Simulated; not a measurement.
Saddle point of CH$_{6}$ClFSi, singlet (CH₅FSi ([CH3][SiH2][F]) + HCl → CH₅ClSi ([CH3][SiH2][Cl]) + HF; bonds formed: Si1–Cl7, F2–H6; bonds broken: Si1–F2, H6–Cl7), PBE0-D4/def2-TZVP structure:

Si1  (-0.443, 0.210, -0.561)
F2  (1.369, 0.554, -1.231)
H3  (-0.544, -0.524, -1.851)
H4  (-1.689, 1.011, -0.531)
C5  (-0.205, -0.990, 0.829)
H6  (1.449, 1.345, -0.550)
Cl7  (0.534, 2.134, 0.589)
H8  (-0.872, -1.843, 0.674)
H9  (0.821, -1.364, 0.838)
H10  (-0.419, -0.533, 1.794)
(Å)

Energies are electronic, without zero-point energy. Barriers and step energies count from the start structure reached by relaxing down the imaginary mode; all methods use the PBE0-D4 structures, on which another method's saddle can fall below an end. Program: an electronic-structure code. Basis: def2-TZVPP, with def2-QZVPP for the basis limit. Cores are frozen in the correlated methods. B3LYP uses VWN-RPA correlation. Extrapolation: Hartree–Fock as exp(−7.88 √X), correlation as X^−2.97.

```json
{"method": "SPW92", "barrier (kcal/mol)": "?", "step energy (kcal/mol)": "5.08"}
{"method": "PBE-D4", "barrier (kcal/mol)": "?", "step energy (kcal/mol)": "5.18"}
{"method": "BLYP-D4", "barrier (kcal/mol)": "35.40", "step energy (kcal/mol)": "7.86"}
{"method": "r2SCAN-D4", "barrier (kcal/mol)": "34.51", "step energy (kcal/mol)": "7.34"}
{"method": "B97M-V", "barrier (kcal/mol)": "39.13", "step energy (kcal/mol)": "8.69"}
{"method": "PBE0-D4", "barrier (kcal/mol)": "?", "step energy (kcal/mol)": "5.50"}
{"method": "B3LYP-D4", "barrier (kcal/mol)": "38.18", "step energy (kcal/mol)": "8.08"}
{"method": "r2SCAN0-D4", "barrier (kcal/mol)": "36.84", "step energy (kcal/mol)": "7.06"}
{"method": "BHLYP-D4", "barrier (kcal/mol)": "42.63", "step energy (kcal/mol)": "8.83"}
{"method": "CAM-B3LYP-D4", "barrier (kcal/mol)": "39.42", "step energy (kcal/mol)": "9.32"}
{"method": "wB97X-V", "barrier (kcal/mol)": "38.23", "step energy (kcal/mol)": "7.71"}
{"method": "wB97M-V", "barrier (kcal/mol)": "36.40", "step energy (kcal/mol)": "7.35"}
{"method": "B2PLYP", "barrier (kcal/mol)": "39.90", "step energy (kcal/mol)": "8.64"}
{"method": "PBE-QIDH", "barrier (kcal/mol)": "37.85", "step energy (kcal/mol)": "6.44"}
{"method": "RPA on PBE", "barrier (kcal/mol)": "40.91", "step energy (kcal/mol)": "9.36"}
{"method": "HF", "barrier (kcal/mol)": "54.31", "step energy (kcal/mol)": "11.33"}
{"method": "MP2", "barrier (kcal/mol)": "38.79", "step energy (kcal/mol)": "7.16"}
{"method": "CCSD", "barrier (kcal/mol)": "43.33", "step energy (kcal/mol)": "8.89"}
{"method": "CCSD(T)", "barrier (kcal/mol)": "40.72", "step energy (kcal/mol)": "8.26"}
```

Problem. Fill in the withheld barriers. (To be estimated.)

Solution. The calculation gives: SPW92 24.22; PBE0-D4 34.54; PBE-D4 30.61 kcal/mol. Each is the energy of the saddle less that of the start structure, by the same method.

For comparison, the barrier by CCSD(T) at an estimated basis limit (MP2 extrapolated from triple and quadruple zeta, plus CCSD(T) − MP2 in triple zeta) is 39.30 kcal/mol.

T1 diagnostic: at most 0.011.

Labels in which every atom is bracketed show which atoms are joined, not bond orders.

For scale, one of the runs: CCSD(T)/def2-TZVPP, 230 basis functions, launched by `dft run in.yaml --threads 4 --pin off --events-out ev --progress --plain --max-ram 9574MiB`. The run took 100 s on 4 CPU threads of an Intel Xeon (shared host), with 3.8 GiB of host memory at its peak.
